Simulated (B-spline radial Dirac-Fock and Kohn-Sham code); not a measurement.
Method: Dirac-Fock energy differences between relaxed states, corrected for Breit and QED terms. Computed with a radial finite-basis atomic code. Free atoms and ions in their tabulated ground configurations, energies from the vacuum level.

Question: Order these levels by binding energy, lowest first.
A. Ra⁵⁺ 4p3/2
B. Rf⁴⁺ 4d5/2
C. Cf⁵⁺ 4d5/2
D. Au⁴⁺ 4p1/2
E. Pr³⁺ 3p1/2
F. Hs⁵⁺ 4d3/2

Answer: D (712.7 eV), A (946.4 eV), C (1013.0 eV), B (1206.5 eV), E (1377.3 eV), F (1508.1 eV).

Question: Order these levels by binding energy, lowest first.
A. Bi⁺ 4f5/2
B. Se⁵⁺ 3p3/2
C. Ne⁴⁺ 2s
D. In⁷⁺ 4p3/2
E. Bh 5d3/2
F. Tc⁷⁺ 4s

Answer: C (142.9 eV), A (178.1 eV), F (187.5 eV), D (200.2 eV), E (237.9 eV), B (244.9 eV).

Question: Order these levels by binding energy, lowest first.
A. Eu⁷⁺ 5s
B. Es⁺ 5d3/2
C. Kr⁶⁺ 4s
D. Np⁵⁺ 5d3/2
E. Lr⁶⁺ 6p3/2
F. Pr⁶⁺ 4f

Answer: F (88.61 eV), E (104.6 eV), C (107.0 eV), A (142.8 eV), B (159.0 eV), D (177.3 eV).
